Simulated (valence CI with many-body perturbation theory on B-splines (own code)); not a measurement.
**E1 line list for Cf17+**

Method: valence CI with perturbative core correlation (CI+MBPT): three valence electrons over a frozen Dirac-Fock core [Xe] 4f14 5d10, radial functions for each j: 7 s, 7 p, 7 d, 7 f, 4 g, 2 h, with the one-electron correlation potential Σ1 (screened to all orders), the two-electron term Σ2, the three-electron term Σ3, Breit, model QED; selected single and double excitations, second order for the rest, scaled by the run's own slope (own B-spline code, finite nucleus).

No measured spectrum was set against this ion. As an estimate, terms of the open shell hold to a few per cent of their energy, and close levels can change places; configurations with another count of f electrons can be misplaced by thousands of cm⁻¹.

Lines 201 to 250 of 580 in falling wavelength, among levels below 805980 cm⁻¹, chosen from the strongest by gf and those to the six lowest levels. Wavelengths and rates use the calculated energies, so an error of 5000 cm⁻¹ moves a line at 36.97 nm by 1.8 % and its rate by three times that or more. Electric multipoles are in the length gauge, E1 and E2 with the static RPA response of the core. Weak lines are less certain than strong ones. Lines between different terms over intervals too small for the method are left out, as are lines whose strength nearly cancels. Where a level lies close to another of its J and parity, the split of strength between their lines is uncertain. The highest levels of a list are the least certain.

Levels are named by their leading jj configuration (3d3/2^4 stands for four electrons in 3d with j = 3/2), which in mixed levels can hold well under half, so a name can repeat and another be missing. Letters in brackets count levels of one name in rising energy.

```
λ vac (nm)                           Upper                        Lower   A (s⁻¹)  S (a.u.) with core polarisation  S without
     36.97   (5f7/2 6p1/2 6p3/2) J=5/2 [c]       (5f7/2 6s 6p3/2) J=3/2  1.37e+09                         2.05e-01   3.05e-01
     36.96   (5f5/2 5f7/2 6p1/2) J=5/2 [b]   (5f5/2 5f7/2 6s) J=7/2 [a]  9.66e+08                         1.44e-01   2.14e-01
     36.94   (5f5/2 6p1/2 6p3/2) J=3/2 [b]       (5f5/2 6s 6p3/2) J=5/2  1.21e+09                         1.21e-01   1.79e-01
     36.93       (5f7/2^2 6p3/2) J=7/2 [c]   (5f7/2 6s 6p3/2) J=5/2 [a]  7.69e+08                         1.53e-01   2.28e-01
     36.88       (5f7/2^2 6p3/2) J=9/2 [c]   (5f7/2 6s 6p3/2) J=9/2 [a]  8.63e+08                         2.14e-01   3.20e-01
     36.85   (5f5/2 5f7/2 6p1/2) J=9/2 [b]           (5f5/2^2 6s) J=9/2  2.00e+08                         4.94e-02   7.28e-02
     36.85       (5f5/2 5f7/2^2) J=7/2 [a]           (5f5/2^2 6s) J=7/2  4.07e+07                         8.04e-03   1.18e-02
     36.79       (5f7/2^2 6p3/2) J=7/2 [c]   (5f7/2 6s 6p3/2) J=7/2 [a]  6.48e+08                         1.27e-01   1.93e-01
     36.55      (5f7/2 6p1/2 6p3/2) J=11/2      (5f7/2 6s 6p3/2) J=11/2  4.01e+09                         1.16e+00   1.72e+00
     36.36      (5f7/2^2 6p1/2) J=13/2 [b]          (5f7/2^2 6s) J=13/2  5.14e+08                         1.71e-01   2.51e-01
     36.08      (5f5/2 5f7/2^2) J=11/2 [b]           (5f5/2^2 6s) J=9/2  5.99e+07                         1.67e-02   2.45e-02
     36.06   (5f5/2 5f7/2 6p1/2) J=9/2 [b]           (5f5/2^2 6s) J=7/2  5.63e+07                         1.30e-02   1.92e-02
     35.89       (5f5/2 5f7/2^2) J=9/2 [c]           (5f5/2^2 6s) J=9/2  2.18e+07                         4.96e-03   7.28e-03
     35.75           (5f7/2 6p1/2^2) J=7/2   (5f7/2 6s 6p1/2) J=7/2 [a]  7.24e+08                         1.31e-01   1.94e-01
     35.67          (5f7/2^2 6p1/2) J=11/2           (5f5/2^2 6s) J=9/2  8.51e+07                         2.29e-02   3.34e-02
     35.28   (5f5/2 5f7/2 6p3/2) J=9/2 [d]       (5f5/2 6s 6p3/2) J=9/2  6.10e+08                         1.32e-01   1.96e-01
     35.14       (5f5/2 5f7/2^2) J=9/2 [c]           (5f5/2^2 6s) J=7/2  4.55e+07                         9.74e-03   1.42e-02
     35.07   (5f5/2 5f7/2 6p1/2) J=5/2 [b]           (5f5/2^2 6s) J=3/2  1.35e+08                         1.73e-02   2.55e-02
     35.02                 (5f7/2^3) J=7/2   (5f7/2 6s 6p1/2) J=7/2 [b]  1.54e+09                         2.61e-01   3.85e-01
     34.82              (5f7/2^2 6s) J=1/2           (6s^2 6p1/2) J=1/2  8.09e+08                         3.37e-02   5.02e-02
     34.58                 (5f7/2^3) J=7/2       (5f7/2 6s 6p1/2) J=5/2  8.35e+08                         1.36e-01   2.01e-01
     34.42                 (5f7/2^3) J=9/2           (5f5/2^2 6s) J=7/2  2.17e+07                         4.37e-03   6.38e-03
     34.27                 (5f7/2^3) J=7/2       (5f7/2 6s 6p1/2) J=9/2  1.76e+09                         2.79e-01   4.14e-01
     34.19       (5f7/2^2 6p3/2) J=3/2 [b]   (6s 6p1/2 6p3/2) J=5/2 [b]  1.49e+09                         1.17e-01   1.78e-01
     33.96           (6p1/2^2 6p3/2) J=3/2   (6s 6p1/2 6p3/2) J=3/2 [a]  1.60e+09                         1.24e-01   1.83e-01
     33.69                (5f7/2^3) J=11/2           (5f5/2^2 6s) J=9/2  1.81e+07                         4.10e-03   5.95e-03
     33.23  (5f5/2 5f7/2 6p1/2) J=11/2 [b]           (5f5/2^2 6s) J=9/2  3.29e+07                         7.16e-03   1.03e-02
     24.24              (6s^2 6d5/2) J=5/2           (6s^2 6p3/2) J=3/2  3.54e+10                         1.49e+00   1.96e+00
     24.20      (5f5/2 6s 6p3/2) J=7/2 [a]           (5f7/2 6s^2) J=7/2  8.02e+08                         4.49e-02   6.46e-02
     23.93       (5f5/2^2 6p3/2) J=7/2 [a]   (5f5/2 6s 6p1/2) J=5/2 [b]  1.57e+09                         8.48e-02   1.20e-01
     23.87      (5f5/2 6s 6p3/2) J=3/2 [a]           (6s^2 6p1/2) J=1/2  5.61e+08                         1.51e-02   2.16e-02
     23.54       (5f5/2^2 6p3/2) J=7/2 [a]   (5f5/2 5f7/2 6s) J=9/2 [b]  1.71e+09                         8.82e-02   1.26e-01
     23.45           (5f5/2^2 6p3/2) J=9/2   (5f5/2 5f7/2 6s) J=9/2 [b]  3.74e+09                         2.38e-01   3.38e-01
     23.42   (5f5/2 5f7/2 6p3/2) J=5/2 [a]           (5f7/2^2 6s) J=7/2  2.16e+09                         8.22e-02   1.17e-01
     23.33   (5f5/2 5f7/2 6p3/2) J=9/2 [a]           (5f7/2^2 6s) J=9/2  1.36e+09                         8.50e-02   1.21e-01
     23.27   (5f5/2 5f7/2 6p3/2) J=9/2 [a]  (5f5/2 5f7/2 6s) J=11/2 [b]  1.20e+09                         7.49e-02   1.06e-01
     23.24  (5f5/2 5f7/2 6p3/2) J=11/2 [a]  (5f5/2 5f7/2 6s) J=11/2 [b]  6.97e+09                         5.19e-01   7.37e-01
     23.21           (5f7/2^2 6p3/2) J=5/2           (5f7/2^2 6s) J=3/2  2.34e+09                         8.67e-02   1.24e-01
     23.18       (5f5/2 6p1/2 6p3/2) J=1/2           (5f7/2^2 6s) J=3/2  7.44e+09                         9.14e-02   1.32e-01
     23.18   (5f5/2 5f7/2 6p3/2) J=5/2 [b]       (5f7/2 6s 6p1/2) J=5/2  1.96e+09                         7.24e-02   1.03e-01
     23.13   (5f5/2 5f7/2 6p3/2) J=9/2 [c]           (5f7/2^2 6s) J=7/2  1.66e+09                         1.02e-01   1.42e-01
     23.03      (5f5/2 6s 6p3/2) J=7/2 [a]           (5f5/2 6s^2) J=5/2  1.24e+08                         5.99e-03   8.72e-03
     22.96      (6s 6p1/2 6p3/2) J=3/2 [a]           (6s^2 6p1/2) J=1/2  9.33e+08                         2.23e-02   3.23e-02
     22.95          (5f5/2 6s 6p3/2) J=5/2           (5f5/2 6s^2) J=5/2  2.18e+09                         7.80e-02   1.12e-01
     22.87   (5f5/2 6p1/2 6p3/2) J=3/2 [b]           (6s 6p1/2^2) J=1/2  5.22e+09                         1.23e-01   1.73e-01
     22.83       (5f5/2 6p1/2 6p3/2) J=9/2       (5f7/2 6s 6p1/2) J=9/2  1.48e+09                         8.72e-02   1.26e-01
     22.79      (5f7/2 6s 6p3/2) J=7/2 [a]           (5f7/2 6s^2) J=7/2  1.62e+09                         7.58e-02   1.09e-01
     22.75   (5f5/2 6p1/2 6p3/2) J=5/2 [b]       (5f7/2 6s 6p1/2) J=5/2  2.17e+09                         7.58e-02   1.08e-01
     22.74  (5f5/2 5f7/2 6p3/2) J=11/2 [c]      (5f5/2 5f7/2 6s) J=13/2  1.43e+09                         1.00e-01   1.42e-01
     22.74      (5f7/2 6s 6p3/2) J=5/2 [a]           (5f7/2 6s^2) J=7/2  1.72e+09                         6.00e-02   8.67e-02
```

Timing: the run behind this needed 95 s on one thread of Intel Xeon at 2.3 GHz. The host was shared with other jobs, which can slow a run.
